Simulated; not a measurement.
Total energies of Al(SbMe3)H3 (C3H12AlSb) from the program at r2SCANh-D4/def2-TZVPD, gas phase (1 Eh = 27.2114 eV = 2625.5 kJ/mol). The reference geometry is relaxed at r2SCAN-D4/def2-SVP.

```json
{"state": "charge 0 singlet", "geometry": "reference", "energy (Eh)": "-604.22819"}
{"state": "charge -1 doublet", "geometry": "reference", "energy (Eh)": "-604.20064"}
{"state": "free Al atom (doublet)", "geometry": "–", "energy (Eh)": "-242.32957"}
{"state": "free Sb atom (quartet)", "geometry": "–", "energy (Eh)": "-240.29965"}
{"state": "free C atom (triplet)", "geometry": "–", "energy (Eh)": "-37.83342"}
{"state": "free H atom (doublet)", "geometry": "–", "energy (Eh)": "-0.49990"}
```

In the def2 sets Sb takes a core potential; there is no spin–orbit coupling.

Work out the vertical electron affinity, to the doublet.

E(charge 0 singlet) − E(charge -1 doublet) = -604.22819 − (-604.20064) = -0.02755 Eh = -0.75 eV; negative, so the extra electron isn't bound.

What is the binding energy per atom against free atoms?

Atoms: 1 × (-242.32957) + 1 × (-240.29965) + 3 × (-37.83342) + 12 × (-0.49990) = -602.12828 Eh. Binding: -602.12828 − (-604.22819) = 2.09991 Eh = 57.14 eV, or 3.36 eV for each of 17 atoms (no zero-point energy, no counterpoise term).

At r2SCANh-D4/def2-TZVPD the highest occupied level of the charge -1 doublet lies above zero (up to 1.82 eV). By energy differences it is unbound by 0.75 eV (vertical, to the charge 0 singlet, at r2SCANh-D4/def2-TZVPD) and held by the finite basis.

Of two timed runs behind this (r2SCANh-D4/def2-TZVPD single point; inputs of 17 atoms), the shorter took 4.2 s of wall time and the longer 14 s, on one NVIDIA H100 GPU, with 2 threads of AMD EPYC 7R13. Launch command: `dft run in.yaml --threads 2 --pin off --events-out ev --progress --plain --max-ram 32768MiB --backend cuda --devices 0, --max-vram 18GiB`. The hosts and some GPUs were shared, and the program was a development build.
